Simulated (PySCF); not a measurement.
Hs⁶³⁺: ionisation energy

Hs⁶³⁺ [Kr] 4d9 (2D) → Hs⁶⁴⁺ [Kr] 4d8 (3F), as a difference of total energies. Calculation: PySCF 2.14, in an even-tempered Gaussian basis (17 s from 10 bohr⁻², ratio 2.5; 11 p from 13 bohr⁻², ratio 2.5; 8 d from 13 bohr⁻², ratio 2.5; 4 f from 62 bohr⁻², ratio 2.7; 3 g from 93 bohr⁻², ratio 2.7); the non-relativistic Hamiltonian (point nucleus). Correlated levels: outer shells: [Ar] 3d10 frozen; virtual orbitals above 40 to 60 times the deepest correlated orbital energy dropped. The calculations carry no spin-orbit coupling.

```tsv
method	ionisation energy (eV)
UHF	4434.5
LDA	4436.6
PBE	4436.1
PBE0	4436.3
r2SCAN	4435.6
B2PLYP	4435.6
revPBE	4436.1
MP2 (outer shells)	4435.0
SCS-MP2 (outer shells)	4434.9
```

Spin-orbit coupling is strong in these open shells (close to jj coupling). The scalar numbers leave it out and a first-order estimate fails, so it can dominate the gap to the real levels.

All relativistic terms are absent from these numbers, so their closeness to the reference says little about the methods.

For comparison: 4425 ± 19 eV (theoretical estimate listed by NIST; NIST Atomic Spectra Database, ionization energies).
